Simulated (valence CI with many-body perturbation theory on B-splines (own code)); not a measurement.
# Bh43+: one-electron terms

Calculated by relativistic CI+MBPT: four valence electrons over a frozen Dirac-Fock core [Kr] 4d10 4f14, a basis of 11 s, 11 p, 10 d, 8 f, 5 g, 2 h functions for each j, with the one-electron correlation potential Σ1, the two-electron term Σ2, the three-electron term Σ3, Breit, model QED; selected CI, second order for the rest, scaled by the run's own slope (own B-spline code, finite nucleus).

No measured spectrum was set against this ion. As an estimate, large intervals hold to a few tenths of a per cent, small ones and those within an open d or f shell to about a per cent. The list stops below the first excitations out of the core. The start configuration was taken from a lighter ion of the sequence.

These are the spectroscopic orbitals of the CI (the correlating ones are not listed), shaped by the core and the other valence electrons. h is the expectation value of the core's Dirac-Fock operator, without the valence repulsion; Σ1 is computed up to l = 3 at one energy for each symmetry, that of its lowest orbital but kept below the first core excitation, so for empty shells it is not the orbital's own correlation shift; Breit and QED include the response of the core, and the two lowest orbitals of each symmetry also the frequency dependence of Breit exchange, which makes a step in that column.

| Orbital | h (hartree) | Σ1 (cm⁻¹) | Breit (cm⁻¹) | QED (cm⁻¹) | ⟨r⟩ (bohr) |
| --- | --- | --- | --- | --- | --- |
| 5s1/2 | -78.374 | -27847 | 20083 | 14940 | 0.4635 |
| 6s1/2 | -48.415 | -9775 | 9254 | 6995 | 0.7514 |
| 7s1/2 | -32.988 | -4758 | 4960 | 3836 | 1.108 |
| 8s1/2 | -23.941 | -2739 | 3020 | 2346 | 1.531 |
| 9s1/2 | -18.171 | -1736 | 1978 | 1541 | 2.021 |
| 10s1/2 | -14.263 | -1175 | 1367 | 1067 | 2.580 |
| 5p1/2 | -74.611 | -28464 | 30437 | 2896 | 0.4680 |
| 6p1/2 | -46.483 | -10032 | 14114 | 1358 | 0.7653 |
| 7p1/2 | -31.873 | -4974 | 7606 | 759 | 1.128 |
| 8p1/2 | -23.24 | -2890 | 4680 | 469 | 1.559 |
| 9p1/2 | -17.703 | -1844 | 3088 | 310 | 2.057 |
| 10p1/2 | -13.935 | -1254 | 2145 | 216 | 2.624 |
| 5p3/2 | -67.019 | -20279 | 13008 | 3043 | 0.5243 |
| 6p3/2 | -42.757 | -7929 | 6328 | 1495 | 0.8346 |
| 7p3/2 | -29.747 | -4118 | 4234 | 857 | 1.211 |
| 8p3/2 | -21.91 | -2456 | 2652 | 538 | 1.655 |
| 9p3/2 | -16.814 | -1594 | 1772 | 360 | 2.168 |
| 10p3/2 | -13.312 | -1098 | 1243 | 253 | 2.748 |
| 5d3/2 | -61.3 | -18672 | 10871 | -474 | 0.5346 |
| 6d3/2 | -39.755 | -7747 | 5455 | -228 | 0.8599 |
| 7d3/2 | -27.979 | -4167 | 3185 | -130 | 1.250 |
| 8d3/2 | -20.781 | -2537 | 2025 | -81.5 | 1.708 |
| 9d3/2 | -16.05 | -1670 | 1368 | -54.5 | 2.235 |
| 5d5/2 | -59.954 | -17042 | 7215 | 89.0 | 0.5485 |
| 6d5/2 | -39.065 | -7195 | 3608 | 53.3 | 0.8763 |
| 7d5/2 | -27.573 | -3893 | 2162 | 33.9 | 1.270 |
| 8d5/2 | -20.522 | -2378 | 1371 | 22.6 | 1.731 |
| 9d5/2 | -15.874 | -1569 | 925 | 15.8 | 2.260 |
| 5f5/2 | -53.014 | -15483 | 3885 | -575 | 0.5580 |
| 6f5/2 | -35.484 | -6834 | 2104 | -303 | 0.9040 |
| 7f5/2 | -25.468 | -3770 | 1257 | -181 | 1.316 |
| 8f5/2 | -19.175 | -2333 | 815 | -117 | 1.795 |
| 5f7/2 | -52.637 | -14759 | 2013 | -322 | 0.5632 |
| 6f7/2 | -35.281 | -6494 | 1034 | -168 | 0.9101 |
| 7f7/2 | -25.345 | -3575 | 612 | -100 | 1.323 |
| 8f7/2 | -19.095 | -2211 | 390 | -64.1 | 1.804 |
| 5g7/2 | -46.133 |  | 1046 | -154 | 0.5548 |
| 6g7/2 | -32.054 |  | 562 | -108 | 0.9185 |
| 7g7/2 | -23.465 |  | 318 | -72.0 | 1.348 |
| 5g9/2 | -46.071 |  | 104 | -80.9 | 0.5565 |
| 6g9/2 | -32.004 |  | 18.0 | -61.2 | 0.9209 |
| 7g9/2 | -23.429 |  | -2.0 | -41.2 | 1.351 |
| 6h9/2 | -30.739 |  |  |  | 0.8700 |
| 6h11/2 | -30.721 |  |  |  | 0.8708 |

Among the shells of the start configuration 5s2 5p2, Σ1 is largest in size for 5p1/2, where it is 0.17 % of h.

Lowest root of each symmetry, sizes in configuration state functions:

```
J  Parity  Roots  Reference  Variational  Second order  Change by selected CI (cm⁻¹)  Change by second order (cm⁻¹)
0    even      2         46         4815         49301                         -6003                             -3
1    even      2        102        13289        133997                         -4805                             -8
2    even      2        148        13830        215180                         -5087                            -11
1     odd      2        115        14097        137527                         -5990                            -10
2     odd      2        150        16932        164357                         -5142                            -15
```

The calculation behind this took 2.5 min of wall time on one thread of Arm Neoverse N1. The host was shared, so the time is rough.
